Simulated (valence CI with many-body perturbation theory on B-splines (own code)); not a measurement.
# Questions on Fr⁵⁴⁺

Level of theory: valence CI with perturbative core correlation (CI+MBPT): five valence electrons over a frozen Dirac-Fock core [Ar] 3d10, a basis of 9 s, 9 p, 8 d, 6 f, 3 g, 1 h functions for each j, with the one-electron correlation potential Σ1, the two-electron term Σ2, the three-electron term Σ3, Breit, model QED; selected CI, second order for the rest, scaled by the run's own slope (own B-spline code, finite nucleus).

The last digits are not significant, and no measured levels were compared; by estimate large intervals hold to a few tenths of a per cent, small ones and those within an open d or f shell to about a per cent. Among the levels kept, up to 610 cm⁻¹ of a level comes from second order outside the variational space, and about a tenth of that is noise between levels of different J, which matters for small intervals.

Levels are named by their leading jj configuration (3d3/2^4 stands for four electrons in 3d with j = 3/2), which in mixed levels can hold well under half, so a name can repeat and another be missing.

Rates and lifetimes use the calculated energies. Strong lines usually hold to 10 to 20 %, long lifetimes can be off by a factor of two.

(1) What is the ground level?

(2) How well does LS coupling describe the low levels?

(3) Where does the other parity begin?

(4) What is the ionisation energy?

(5) What are the static dipole polarisabilities of the lowest levels?

Answers

(1) (4s^2 4p1/2^2 4p3/2) J=3/2, composition 48 % 4s²4p³ ²P° + 27 % 4s²4p³ ²D° + 24 % 4s²4p³ ⁴S°, g = 1.344.

(2) Among the lowest 20 levels the leading LS term, summed over configurations, holds 55 % on average. For single configurations the figures are 54 % in LS and 97 % in jj coupling. Terms mix most in the J = 5/2 level at 18.944 Ry, where the leading one holds 34 %.

(3) At (4s^2 4p1/2^2 4d3/2) J=3/2, 14.799 Ry.

(4) 3259.4 eV; NIST lists 3257 ± 5 eV (theoretical).

(5) (4s^2 4p1/2^2 4p3/2) J=3/2 0.0140 (tensor 0.00081) bohr³, of which the core gives 0.000922.

Timing: the calculation behind this took 77 s on one thread of Arm Neoverse V1. The host was shared with other jobs.
